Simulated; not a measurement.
All-electron atom: Sg10+ in [Xe] 4f14 5d10 5f12 6s1 6p5 (not the ground configuration). Calculated with a radial shooting solver on a logarithmic mesh with Libxc functionals: scalar-relativistic Kohn-Sham, PBE, spin-polarised, spherical densities, finite nucleus; open shells are filled with parallel spins first (spin-orbit coupling, left out, can overturn this in heavy ions); Fermi nuclear charge, rms radius 5.97 fm (estimated from 0.836 A^(1/3) + 0.57 fm).

Normalised radial functions P(r) = r R(r), r in bohr:

r	5d up	5f up	6p up
0.000547	0.0000	0.0000	0.0020
0.0008358	0.0000	0.0000	0.0038
0.001287	0.0001	0.0000	0.0074
0.001967	0.0004	0.0000	0.0141
0.00303	0.0011	0.0000	0.0268
0.00463	0.0032	0.0000	0.0494
0.007132	0.0097	0.0001	0.0882
0.0109	0.0274	0.0005	0.1449
0.01679	0.0749	0.0025	0.2100
0.02565	0.1818	0.0103	0.2334
0.03951	0.3794	0.0394	0.1239
0.06038	0.5881	0.1271	-0.1457
0.093	0.4959	0.3336	-0.3171
0.1421	-0.2038	0.6142	0.0329
0.2172	-0.8496	0.6404	0.4402
0.3345	-0.0662	-0.0250	-0.1518
0.5111	1.3012	-0.9787	-0.5968
0.7873	1.1805	-1.1975	0.4793
1.203	0.3501	-0.6569	1.1096
1.853	0.0289	-0.1527	0.4778
2.832	0.0004	-0.0110	0.0495

5d up: eigenvalue -353.85 eV, 2 radial nodes at r = 0.129, 0.341 bohr, <r> = 0.655 bohr, 90 % of the charge inside 0.944 bohr. 5f up: eigenvalue -186.32 eV, 1 radial node at r = 0.331 bohr, <r> = 0.801 bohr, 90 % of the charge inside 1.20 bohr. 6p up: eigenvalue -182.53 eV, 4 radial nodes at r = 0.0490, 0.139, 0.312, 0.675 bohr, <r> = 1.22 bohr, 90 % of the charge inside 1.70 bohr.

Timing: the calculation behind this took 0.34 s on one thread (processor not recorded).
